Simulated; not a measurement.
Results of a calculation; reference values are marked as such.
Cu4+, configuration [Ar] 3d6.5 4s0.5 (fractional occupations, a model configuration).

Code: a radial shooting solver on a logarithmic mesh with Libxc functionals. Model: scalar-relativistic Kohn-Sham, r2SCAN, spin-polarised, spherical densities, finite nucleus; open shells are filled with parallel spins first; meta-GGA in the generalised Kohn-Sham scheme; Fermi nuclear charge, rms radius 3.8823 fm.

Energy parts (Ry):
total: -3300.25505
kinetic: 3349.95062
electron-nucleus: -7809.46486
Hartree: 1290.39149
exchange-correlation: -131.13230

Orbitals (lengths in bohr, moments of r in powers of bohr; r(max) is where P^2 peaks; r(90%) holds 90 % of the orbital's charge):
| orbital | occ. | eigenvalue (Ry) | r(max) | r(90%) | <1/r> |
|---|---|---|---|---|---|
| 1s up | 1 | -658.1943 | 0.03412 | 0.0932 | 29.15 |
| 1s down | 1 | -658.1919 | 0.03412 | 0.0932 | 29.15 |
| 2s up | 1 | -84.74252 | 0.1965 | 0.364 | 6.339 |
| 2s down | 1 | -84.49717 | 0.1963 | 0.363 | 6.351 |
| 2p up | 3 | -73.77542 | 0.1584 | 0.338 | 6.205 |
| 2p down | 3 | -73.58939 | 0.1582 | 0.337 | 6.216 |
| 3s up | 1 | -14.37169 | 0.6071 | 1.03 | 2.048 |
| 3s down | 1 | -13.91464 | 0.6088 | 1.04 | 2.032 |
| 3p up | 3 | -11.07274 | 0.6109 | 1.10 | 1.910 |
| 3p down | 3 | -10.61548 | 0.6134 | 1.11 | 1.893 |
| 3d up | 5 | -5.76553 | 0.5721 | 1.29 | 1.628 |
| 3d down | 1.5 | -5.29806 | 0.5785 | 1.32 | 1.604 |
| 4s up | 0.5 | -3.69518 | 1.692 | 2.70 | 0.7120 |
| 4s down | 0 | -3.42193 | 1.729 | 2.78 | 0.6917 |

The highest occupied level is 4s up at -50.276 eV. The density falls to 0.001 e/bohr^3 at r = 2.82 bohr. Spin moment in Bohr magnetons: 4. The electron density at the nucleus is 2.241e+04 e/bohr^3 (large components only). The spin density at the nucleus is 10.32 e/bohr^3 (1s 0.16, 2s -3.78, 3s 2.98, 4s 10.97).

Cost: the calculation behind this took 0.2 s of wall time on one thread (processor not recorded).
